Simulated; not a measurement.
The californium ion Cf+ inside a hard spherical wall (all orbitals vanish at R), configuration held at [Rn] 5f10 7s1 and not refilled when levels cross. Calculated with a radial shooting solver on a logarithmic mesh with Libxc functionals: scalar-relativistic Kohn-Sham, PBEsol, spin-unpolarised, spherical densities, point nucleus. Eigenvalues in eV, with the zero of energy where the potential of the charges vanishes at infinity; a dash marks a level that is unbound or too diffuse for the functional's potential to be trusted. A positive occupied level is held by the wall or, in an anion where self-interaction has pushed it up, behind a barrier. The pressure on the wall is -dE/dV.

R (bohr) = free: E (hartree) -32937.7703; kinetic (hartree) 40004.340; e(6s) -63.064; e(6p) -30.868; e(5f) -10.725; e(7s) -9.346; e(6d, empty) -6.460; e(7p, empty) -5.048; pressure (GPa) 0
R (bohr) = 15: E (hartree) -32937.7703; kinetic (hartree) 40004.340; e(6s) -63.064; e(6p) -30.868; e(5f) -10.725; e(7s) -9.346; e(6d, empty) -6.460; e(7p, empty) -5.047; pressure (GPa) < 0.0001
R (bohr) = 8: E (hartree) -32937.7676; kinetic (hartree) 40004.369; e(6s) -62.952; e(6p) -30.759; e(5f) -10.614; e(7s) -9.210; e(6d, empty) -6.321; e(7p, empty) -4.422; pressure (GPa) 0.122
R (bohr) = 7: E (hartree) -32937.7612; kinetic (hartree) 40004.420; e(6s) -62.779; e(6p) -30.593; e(5f) -10.444; e(7s) -8.944; e(6d, empty) -6.097; e(7p, empty) -3.629; pressure (GPa) 0.529
R (bohr) = 5: E (hartree) -32937.6674; kinetic (hartree) 40004.955; e(6s) -61.533; e(6p) -29.439; e(5f) -9.180; e(7s) -6.043; e(6d, empty) -4.200; e(7p, empty) 2.553; pressure (GPa) 12.1
R (bohr) = 4: E (hartree) -32937.3715; kinetic (hartree) 40006.487; e(6s) -59.190; e(6p) -27.270; e(5f) -6.665; e(7s) 0.923; e(6d, empty) -0.301; e(7p, empty) 14.510; pressure (GPa) 86.4
R (bohr) = 3.5: E (hartree) -32936.8951; kinetic (hartree) 40008.898; e(6s) -56.407; e(6p) -24.516; e(5f) -3.541; e(7s) 9.889; e(6d, empty) 4.451; e(7p, empty) 28.194; pressure (GPa) 279
R (bohr) = 3: E (hartree) -32935.6388; kinetic (hartree) 40014.961; e(6s) -50.872; e(6p) -18.495; e(5f) 2.853; e(7s) 28.892; e(6d, empty) 14.261; e(7p, empty) 54.715; pressure (GPa) 1050
R (bohr) = 2: E (hartree) -32919.0622; kinetic (hartree) 40082.934; e(6s) -7.186; e(6p) 37.390; e(5f) 48.380; e(7s) 183.46; e(6d, empty) 95.417; e(7p, empty) 243.52; pressure (GPa) 27400
R (bohr) = 1.5: E (hartree) -32863.1014; kinetic (hartree) 40286.763; e(6s) 108.48; e(6p) 186.77; e(5f) 137.47; e(7s) 518.27; e(6d, empty) 284.68; e(7p, empty) 622.64; pressure (GPa) 240000

Run times: 10 timed runs behind this took 0.23 to 0.3 s of wall time each (median 0.26 s), on one thread (processor not recorded).
